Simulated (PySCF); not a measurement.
Compound: Cu(NCMe)(OH), C₂H₄CuNO (singlet state).
SMILES: `CC#[N]->[Cu][OH]`

The closed-shell ground state was solved at several levels (PySCF, density fitting, gas phase, non-relativistic). Isolated species at its PBE0-D3(BJ)/def2-SVP geometry, gas phase.

| level | basis functions | HOMO (eV) | LUMO (eV) | gap (eV) | dipole (D) |
| --- | --- | --- | --- | --- | --- |
| PBE/pcJ-1 (pcSseg-1 on Cu) | 193 | -4.04 | -1.41 | 2.63 | 8.07 |
| B3LYP/def2-SVPD | 149 | -5.66 | -1.03 | 4.63 | 9.56 |
| PBE/pcSseg-1 (pcSseg-2 on Cu) | 161 | -4.18 | -1.45 | 2.73 | 8.05 |
| PBE0/pcSseg-1 (pcSseg-2 on Cu) | 161 | -5.51 | -0.56 | 4.95 | 9.28 |

Question: What might B3LYP/pcSseg-1 (pcSseg-2 on Cu) (161 basis functions) give for the same quantities?

Answer: HOMO -5.28 eV, LUMO -0.79 eV, gap 4.49 eV, dipole 9.06 D.

Question: Over all these levels, which gives the widest orbital gap and which the narrowest?

Answer: PBE0/pcSseg-1 (pcSseg-2 on Cu) (global hybrid, 25 % exact exchange) has the widest, 4.95 eV, and PBE/pcJ-1 (pcSseg-1 on Cu) (GGA) the narrowest, 2.63 eV. Functional and basis both differ between the two, so the spread mixes both effects.

Question: In the pcSseg-1 (pcSseg-2 on Cu) basis, how does the gap go with the fixed share of exact exchange?

Answer: PBE (0 %) 2.73 eV; B3LYP (20 %) 4.49 eV; PBE0 (25 %) 4.95 eV. Each rise in the share widens the gap here.

Question: How far do the dipole and the HOMO energy spread over the levels?

Answer: The dipole runs from 8.05 to 9.56 D (mean 8.80 D) and the HOMO from -5.66 to -4.04 eV.

Wall-clock times with 9 atoms in the input: B3LYP/pcSseg-1 Cu:pcSseg-2 NMR shielding, 14 s; PBE0/pcSseg-1 Cu:pcSseg-2 NMR shielding, 21 s; PBE/pcSseg-1 Cu:pcSseg-2 NMR shielding, 23 s; PBE/pcJ-1 Cu:pcSseg-1 indirect spin-spin coupling, 32 s; TDDFT B3LYP/def2-SVPD, 52 s. They ran on one thread of Arm Neoverse V2. This isn't a like-for-like benchmark. The hosts were shared with other jobs, which can slow a run.
